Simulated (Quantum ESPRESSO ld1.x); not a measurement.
Species: Ra. Configuration: [Rn] 7s1 7d1 (not the ground configuration). Method: scalar-relativistic Kohn-Sham, LDA (Slater exchange, Perdew-Wang correlation), spin-polarised, spherical densities, point nucleus; open shells are filled with parallel spins first; computed with ld1.x of Quantum ESPRESSO 7.5.

Normalised radial functions P(r) = r R(r), r in bohr:

| r | 6p down | 7s down |
|---|---|---|
| 0.003389 | 0.0114 | 0.0376 |
| 0.004057 | 0.0151 | 0.0398 |
| 0.004809 | 0.0196 | 0.0411 |
| 0.005757 | 0.0257 | 0.0415 |
| 0.006892 | 0.0335 | 0.0405 |
| 0.008252 | 0.0432 | 0.0375 |
| 0.009781 | 0.0543 | 0.0325 |
| 0.01171 | 0.0683 | 0.0244 |
| 0.01402 | 0.0843 | 0.0133 |
| 0.01678 | 0.1016 | -0.0008 |
| 0.02009 | 0.1187 | -0.0172 |
| 0.02382 | 0.1327 | -0.0334 |
| 0.02851 | 0.1416 | -0.0492 |
| 0.03414 | 0.1401 | -0.0602 |
| 0.04087 | 0.1232 | -0.0625 |
| 0.04844 | 0.0891 | -0.0534 |
| 0.058 | 0.0328 | -0.0301 |
| 0.06944 | -0.0402 | 0.0053 |
| 0.08313 | -0.1176 | 0.0457 |
| 0.09953 | -0.1782 | 0.0784 |
| 0.118 | -0.1970 | 0.0885 |
| 0.1412 | -0.1559 | 0.0665 |
| 0.1691 | -0.0489 | 0.0110 |
| 0.2024 | 0.0983 | -0.0602 |
| 0.2399 | 0.2243 | -0.1123 |
| 0.2873 | 0.2799 | -0.1192 |
| 0.3439 | 0.2106 | -0.0614 |
| 0.4118 | 0.0234 | 0.0423 |
| 0.493 | -0.2123 | 0.1421 |
| 0.5843 | -0.3825 | 0.1807 |
| 0.6995 | -0.4142 | 0.1296 |
| 0.8375 | -0.2563 | -0.0036 |
| 1.003 | 0.0478 | -0.1619 |
| 1.188 | 0.3767 | -0.2665 |
| 1.423 | 0.6611 | -0.2750 |
| 1.703 | 0.8046 | -0.1634 |
| 2.039 | 0.7897 | 0.0375 |
| 2.442 | 0.6536 | 0.2656 |
| 2.894 | 0.4729 | 0.4446 |
| 3.465 | 0.2876 | 0.5486 |
| 4.148 | 0.1478 | 0.5500 |
| 4.966 | 0.0630 | 0.4672 |
| 5.887 | 0.0232 | 0.3469 |
| 7.047 | 0.0063 | 0.2170 |
| 8.437 | 0.0013 | 0.1151 |
| 10.1 | 0.0002 | 0.0510 |
| 12.09 | 0.0000 | 0.0182 |
| 14.33 | 0.0000 | 0.0055 |
| 17.16 | 0.0000 | 0.0011 |
| 20.55 | 0.0000 | 0.0002 |
| 24.6 | 0.0000 | 0.0000 |
| 29.16 | 0.0000 | 0.0000 |
| 34.91 | 0.0000 | 0.0000 |
| 41.79 | 0.0000 | 0.0000 |

6p down: eigenvalue -19.732 eV, 4 radial nodes at r = 0.0631, 0.180, 0.419, 0.978 bohr, <r> = 2.08 bohr, 90 % of the charge inside 3.01 bohr. 7s down (empty): eigenvalue -5.151 eV, 6 radial nodes at r = 0.0166, 0.0678, 0.174, 0.384, 0.834, 1.98 bohr, <r> = 4.34 bohr, 90 % of the charge inside 6.30 bohr.

Time and hardware: the run behind this took 2.2 s on one thread (processor not recorded).
